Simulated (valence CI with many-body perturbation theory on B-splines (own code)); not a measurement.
Sg⁴¹⁺: magnetic and hyperfine properties of the levels

Calculated by configuration interaction combined with many-body perturbation theory (CI+MBPT): five valence electrons over a frozen Dirac-Fock core [Kr] 4d10 4f14, radial functions for each j: 11 s, 11 p, 10 d, 8 f, 5 g, 2 h, with the one-electron correlation potential Σ1 (screened to all orders), the two-electron term Σ2, the three-electron term Σ3, Breit, model QED; selected single and double excitations, second order for the rest, scaled by the run's own slope (own B-spline code, finite nucleus).

The last digits are not significant, and no measured levels were compared; by estimate large intervals hold to a few tenths of a per cent, small ones and those within an open d or f shell to about a per cent. The list stops below the first excitations out of the core. The start configuration was taken from a lighter ion of the sequence.

A/g_I is the dipole constant over the nuclear g factor μ/I (μ in nuclear magnetons, uniformly magnetised nucleus), B/Q the quadrupole constant per barn. Both hold the static response of the core; the bare values leave it out. Large factors of s and p1/2 electrons are usually good to 5 to 10 %; those of open d and f shells near neutrality can be off by tens of per cent, and small factors of p3/2, d and f electrons come from cancelling terms and can be off by a factor of two or in sign, in half-filled shells by more. B is blank for J = 1/2, where it vanishes, and for nearly pure S terms. Energies count from the lowest level.

Levels are named by their leading jj configuration (3d3/2^4 stands for four electrons in 3d with j = 3/2), which in mixed levels can hold well under half, so a name can repeat and another be missing.

| Level | E (eV) | g | A/g_I (MHz) | A/g_I bare | B/Q (MHz/b) | B/Q bare |
| --- | --- | --- | --- | --- | --- | --- |
| (5s^2 5p1/2^2 5p3/2) J=3/2 | 0.00 | 1.342 | 59800 | 55100 | 143000 | 137000 |
| (5s^2 5p1/2^2 5d3/2) J=3/2 | 149.68 | 0.789 | 31700 | 30100 | 26200 | 23800 |
| (5s^2 5p1/2 5p3/2^2) J=3/2 | 178.21 | 1.463 | -224000 | -219000 | 10300 | 9950 |
| (5s^2 5p1/2 5p3/2^2) J=5/2 | 182.30 | 1.196 | 345000 | 331000 | 96.2 | 134 |
| (5s^2 5p1/2^2 5d5/2) J=5/2 | 187.00 | 1.201 | 12100 | 11400 | 16800 | 14300 |
| (5s^2 5p1/2 5p3/2^2) J=1/2 | 187.85 | 0.659 | 1480000 | 1430000 |  |  |
| (5s 5p1/2^2 5p3/2^2) J=5/2 | 276.90 | 1.470 | 800000 | 768000 | 28500 | 27400 |
| (5s 5p1/2^2 5p3/2^2) J=1/2 | 288.87 | 2.041 | 3730000 | 3590000 |  |  |
| (5s 5p1/2^2 5p3/2^2) J=3/2 | 289.79 | 1.186 | -661000 | -642000 | -20700 | -20000 |

Run time: a run of the calculation behind this took 2.2 min of wall time on one thread of Arm Neoverse V1. The host was shared with other jobs.
